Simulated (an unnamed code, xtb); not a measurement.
One start, two levels: ClH6Si3 (charge +1), drawn as [SiH3][SiH+][SiH2]Cl.

```xyz
10

Si    -0.9540     0.1937     0.2342
Si     0.2393    -1.3085     1.3749
Cl     0.8940    -2.8062     0.0671
Si     0.1412     1.4768    -1.2278
H     -2.2726    -0.2746    -0.2172
H     -0.5962    -1.9034     2.4285
H      1.4033    -0.6458     1.9817
H     -0.5562     1.4482    -2.5220
H      1.5085     0.9621    -1.3940
H      0.1928     2.8577    -0.7254
```
Charge +1, spin multiplicity 1.

With GFN2-xTB (xtb) the first stationary point (very flat minimum (lowest mode 20 cm⁻¹; its symmetry is not resolved)) lies 0.57 eV below the start; the intended bonds are there; point group C1.

**Question.** What does PBE0-D3(BJ)/def2-TZVP, restricted in the unnamed code give from the same start?

**Answer.** A different structure: the first stationary point (minimum) lies 1.22 eV below the start; it rearranges (formed Si1–Cl3), SMILES [SiH3][Si@@H]1[SiH2][Cl+]1; point group C1.
Bond lengths (Å): Si1–Si2 2.275, Si1–Cl3 2.268, Si1–Si4 2.353, Si1–H5 1.480, Si2–Cl3 2.209, Si2–H6 1.473, Si2–H7 1.473, Si4–H8 1.479, Si4–H9 1.479, Si4–H10 1.480; angles (°): Si2–Si1–Cl3 58.2, Si2–Si1–Si4 124.1, Si2–Si1–H5 112.4, Cl3–Si1–Si4 109.1, Cl3–Si1–H5 102.4, Si4–Si1–H5 123.4, Si1–Si2–Cl3 60.8, Si1–Si2–H6 121.4, Si1–Si2–H7 120.7, Cl3–Si2–H6 106.8, Cl3–Si2–H7 106.5, H6–Si2–H7 117.8, Si1–Cl3–Si2 61.1, Si1–Si4–H8 105.6 (the first ones only). PBE0-D3(BJ): Another start of this set ends 0.48 eV lower at this level ([SiH2]1[SiH2][Cl+][SiH2]1; C2v). Bonds are judged by distance (1.2 times the sum of covalent radii, 1.32 for bridging hydrogen, 1.5 where pieces are held stiffly; atoms across a flat four-ring of two O, N, S or halogen bridges, and doubly bridged s-block atoms, are not joined).
